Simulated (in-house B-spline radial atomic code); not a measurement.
# Es4+: [Kr] 4d10 4f14 5s2 (5p3/2)4 5d10 5f11 6s2 6p6 (with a hole in an inner shell)

Method: Dirac-Hartree-Fock, average of the jj configuration, Fermi nucleus of rms radius 5.85048 fm. Calculated with a radial B-spline atomic code at the basis-set limit.

Screening seen three ways: the hydrogenic charge with the same mean radius, Z_r = [3n² - l(l+1)]/(2<r>), the one with the same energy, Z_e = n√(-2ε), and Slater's rules. Values are occupation-weighted means over j. An effective charge above Z reflects the relativistic contraction of the inner shells.

```
shell  electrons   ε (eV)  <r> (bohr)     Z_r     Z_e  Slater
   1s          2  -139550      0.0122  122.94  101.27   98.70
   2s          2   -27077     0.05029  119.30   89.22   94.85
   2p          6   -22454     0.04777  104.67   81.25   94.85
   3s          2  -7132.3      0.1314  102.77   68.69   87.75
   3p          6  -5834.1      0.1362   91.75   62.12   87.75
   3d         10  -4593.7      0.1263   83.13   55.12   77.85
   4s          2    -1988      0.2836   84.63   48.35   71.25
   4p          6  -1552.1      0.3056   75.27   42.72   71.25
   4d         10  -1086.1      0.3183   65.97   35.74   59.85
   4f         14  -644.83      0.3092   58.22   27.54   48.45
   5s          2  -508.57      0.5795   64.71   30.57   42.05
   5p          4   -338.1      0.6729   54.24   24.92   42.05
   5d         10  -204.92      0.7523   45.86   19.40   29.85
   6s          2  -116.03       1.253   43.10   17.52   13.60
   6p          6   -75.62       1.503   35.26   14.15   13.60
   5f         11  -62.164       1.006   31.30   10.69   19.50
```

The least bound orbital is 5f7/2 at -61.77 eV, while the most diffuse is 6p3/2 (<r> = 1.572 bohr against 1.012 bohr): energy order and size order differ. The part-filled 5p shell lies below the filled 6p shell in orbital energy.

For the 1s electron the small component carries 15.1 % of the norm, the zero-frequency Breit interaction raises the level by 662.1 eV, self-energy by 475.5 eV, and vacuum polarisation lowers it by 132.9 eV.

Run time: the run behind this took 1.7 s of wall time on one thread (processor not recorded).
